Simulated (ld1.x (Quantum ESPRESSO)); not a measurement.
# Plane-wave convergence, PAW potential for manganese (Mn)

* Element: Mn (Z = 25)
* Generator: ld1.x (Quantum ESPRESSO) 7.5
* Type: PAW
* Functional: PBE
* Relativity: scalar-relativistic
* Frozen core: [Ar]
* Valence charge: 7
* Reference configuration: 3d5 4s1 4p0 (charge +1)
* Partial waves: 4s (bound): rcut 2.35, rcutus 2.65 bohr; 4s channel at -0.45 Ry: rcut 2.35, rcutus 2.65 bohr; 4p (bound, empty): rcut 2.45, rcutus 2.85 bohr; 4p channel at 3.45 Ry: rcut 2.45, rcutus 2.85 bohr; 3d (bound): rcut 1.75, rcutus 2.15 bohr; 3d channel at 2.75 Ry: rcut 1.75, rcutus 2.15 bohr
* Local potential: all-electron potential smoothed inside 2.60 bohr (lloc = -1)
* Core correction: Bessel-smoothed model core inside 1.45 bohr
* Augmentation charge: PSQ, inside the norm-conserving radii

The pseudo-atom Hamiltonian at the reference potential is diagonalised in spherical Bessel functions j_l(qr) that vanish at 20 bohr, with q² up to the cutoff. All-electron valence levels (Ry): 4s -0.8730, 4p -0.5287, 3d -1.0957.

Task: How do the lowest levels (Ry) of each channel move with the cutoff, and are there ghosts?

Result:

| cutoff (Ry) | s #1 | s #2 | p #1 | d #1 | f #1 | Σ f·Δε (mRy) |
| --- | --- | --- | --- | --- | --- | --- |
| 8 | -0.8729 | -0.2424 | -0.5286 | -0.1912 | -0.0563 | 4522.5 |
| 10 | -0.8730 | -0.2424 | -0.5287 | -0.4190 | -0.0563 | 3383.4 |
| 12 | -0.8730 | -0.2424 | -0.5287 | -0.8831 | -0.0563 | 1063.1 |
| 15 | -0.8730 | -0.2424 | -0.5287 | -1.0353 | -0.0563 | 302.3 |
| 18 | -0.8730 | -0.2424 | -0.5287 | -1.0887 | -0.0563 | 35.2 |
| 21 | -0.8730 | -0.2424 | -0.5287 | -1.0944 | -0.0563 | 6.5 |
| 25 | -0.8730 | -0.2424 | -0.5287 | -1.0953 | -0.0563 | 2.1 |
| 30 | -0.8730 | -0.2424 | -0.5287 | -1.0954 | -0.0563 | 1.8 |
| 35 | -0.8730 | -0.2424 | -0.5287 | -1.0956 | -0.0563 | 0.7 |
| 40 | -0.8730 | -0.2424 | -0.5287 | -1.0957 | -0.0563 | 0.2 |
| 45 | -0.8730 | -0.2424 | -0.5287 | -1.0957 | -0.0563 | 0.2 |
| 400 | -0.8730 | -0.2424 | -0.5287 | -1.0957 | -0.0563 | 0.0 |

Result: no extra level below or beside the all-electron valence levels (s, p, d, f tested); 10 mRy is reached at 21 Ry and 1 mRy at 35 Ry.

Its largest configuration-test error is -357 meV.

The calculation behind this took 2.3 s of wall time on one thread (processor not recorded).
